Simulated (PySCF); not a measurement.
Results of a calculation; reference values are marked as such.
SiGeH4Cl

SiGeH4Cl is a small molecule (built as: Ge site whose three back bonds go to SiH3, Cl, H), neutral, doublet. The structure, one conformer, was relaxed in the gas phase by PBE0-D3(BJ)/def2-SVP. No frequency run checks that it is a minimum.

SMILES: [SiH3][GeH][Cl]

```
atom   x (Å)   y (Å)   z (Å)
 Ge1  -1.023  -0.689  -0.716
 Si2   0.407   0.442   0.837
 Cl3   0.274  -2.018  -1.860
  H4  -1.705   0.228  -1.767
  H5   1.493   1.168   0.110
  H6  -0.415   1.412   1.623
  H7   0.999  -0.578   1.750
```

EPR values by unrestricted B3LYP, IGLO-III on Cl Si, def2-TZVP-core on Ge, pcH-1 on H (-core: s and p functions uncontracted, three tight s functions added).

Problem. Predict g and the largest hyperfine couplings. Where does the spin sit?

Solution. g = 2.0023, 2.0107, 2.0290. The spin sits on Ge1 (74 %, bonded to 1 Cl + 1 Si + 1 H) by Mulliken populations.
```
atom  isotope  isotropic (MHz)  dipolar, principal values (MHz)
 Ge1     73Ge           -214.0                -60.5, 29.7, 30.8
 Si2     29Si            -83.4                -25.4, 11.3, 14.1
  H4       1H             89.3                   -7.1, 1.6, 5.6
  H5       1H             66.2                   -2.9, 0.3, 2.6
 Cl3     35Cl             12.2               -22.1, -19.0, 41.1
  H7       1H             -7.1                  -2.6, -1.1, 3.7
```

Problem. How do the isotropic couplings move with BHandHLYP?

Solution. Ge1 -214.0 to -233.1 MHz, Si2 -83.4 to -83.2 MHz, H4 89.3 to 87.9 MHz, H5 66.2 to 64.6 MHz.

Hyperfine couplings lack scalar relativity, which matters from Cu on.

Cost: of two timed runs behind this (inputs of 7 atoms), the shorter needed 74 s of wall time and the longer 79 s, on one thread of Arm Neoverse V1. The hosts were shared, so the times are rough.
